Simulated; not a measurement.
Cs, 55 electrons, occupied as [Kr] 4d10 5s1 5p6 6s1 5d1 (not the ground configuration). Calculated with a radial shooting solver on a logarithmic mesh with Libxc functionals: Dirac Kohn-Sham, LDA (Slater exchange, Perdew-Wang correlation), spin-unpolarised, spherical densities, finite nucleus; open shells are shared between the two j in proportion to 2j + 1; Fermi nuclear charge, rms radius 4.8041 fm.

X-ray form factor f0, the Fourier transform of the density (f0(0) = 55):

| sin(theta)/lambda (1/angstrom) | f0 (electrons) |
|---|---|
| 0.05 | 53.473 |
| 0.1 | 50.328 |
| 0.15 | 46.976 |
| 0.2 | 43.715 |
| 0.25 | 40.675 |
| 0.3 | 37.938 |
| 0.4 | 33.290 |
| 0.5 | 29.404 |
| 0.6 | 26.079 |
| 0.8 | 21.074 |
| 1 | 17.897 |
| 1.25 | 15.168 |
| 1.5 | 12.827 |
| 2 | 8.884 |

Time and hardware: the run behind this took 0.13 s (wall time) on one thread (processor not recorded).
